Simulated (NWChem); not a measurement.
Species: InNH₄Cl₂; SMILES of its parts N.[Cl][InH][Cl]

```xyz
8

In    -0.1377     0.0004     0.5082
H     -0.7666    -0.0007     2.1012
Cl     0.7869     1.9683    -0.4594
Cl     0.7887    -1.9674    -0.4585
N     -1.8612    -0.0031    -1.0556
H     -1.7069     0.8235    -1.6366
H     -2.8311    -0.0048    -0.7408
H     -1.7030    -0.8311    -1.6335
```
Atoms are numbered in this order, from 1.

Program: NWChem. Medium grid unless said otherwise, to which SCAN and Minnesota functionals are sensitive. All runs use the structure optimised with PBE0/def2-SVP. No frequency run checked for a minimum. def2 effective core potentials on In; no spin-orbit coupling. Level r2SCAN/def2-SVP: single points from the atomic guess with DIIS by default; each run changes one setting, and all converged runs end within 0.3 mHa of each other.

**Question.** Which setting needs the most SCF iterations, or fails (no level shifting; defaults; DIIS on 20 Fock matrices; DIIS on 3 Fock matrices; no DIIS, 40 % damping; core-Hamiltonian guess)?

**Answer.** core-Hamiltonian guess, with 24 against 9 for the defaults.
```json
[
 {"setting": "defaults", "SCF iterations": "9"},
 {"setting": "DIIS on 3 Fock matrices", "SCF iterations": "9"},
 {"setting": "DIIS on 20 Fock matrices", "SCF iterations": "8"},
 {"setting": "core-Hamiltonian guess", "SCF iterations": "24"},
 {"setting": "no level shifting", "SCF iterations": "9"},
 {"setting": "no DIIS, 40 % damping", "SCF iterations": "15"}
]
```
